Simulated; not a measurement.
Species: Og. Configuration: [Rn] 5f14 6d10 7s2 7p6 (a chosen configuration; the ground configuration is not known).

Method: scalar-relativistic Kohn-Sham, PBEsol, spin-polarised, spherical densities, point nucleus; computed with a radial shooting solver on a logarithmic mesh with Libxc functionals.

Energy parts (hartree):
| part | energy |
|---|---|
| total | -54480.5273 |
| kinetic | 79150.2012 |
| electron-nucleus | -151729.7221 |
| Hartree | 18848.3822 |
| exchange-correlation | -749.3886 |

Orbitals (lengths in bohr, moments of r in powers of bohr; r(90%) holds 90 % of the orbital's charge):
orbital,occ.,eigenvalue (hartree),<r^2>,r(90%)
1s,2,-8304.939,0.0001118,0.0168
2s,2,-1742.066,0.001620,0.0583
2p,6,-1231.691,0.001859,0.0640
3s,2,-472.7830,0.01076,0.143
3p,6,-338.1339,0.01391,0.164
3d,10,-269.5797,0.01203,0.157
4s,2,-139.2529,0.04813,0.295
4p,6,-95.99928,0.06470,0.344
4d,10,-69.99879,0.07006,0.363
4f,14,-46.96824,0.06245,0.353
5s,2,-38.60685,0.1821,0.567
5p,6,-24.04920,0.2565,0.675
5d,10,-14.36924,0.3242,0.768
6s,2,-8.32647,0.7033,1.11
5f,14,-5.67546,0.4308,0.909
6p,6,-4.10743,1.116,1.41
6d,10,-1.32153,1.915,1.89
7s,2,-1.05375,3.504,2.52
7p,6,-0.26190,8.275,3.98

The highest occupied level is 7p at -7.127 eV. The density falls to 0.001 e/bohr^3 at r = 4.77 bohr.

Timing: the run behind this needed 0.46 s of wall time on one thread (processor not recorded).
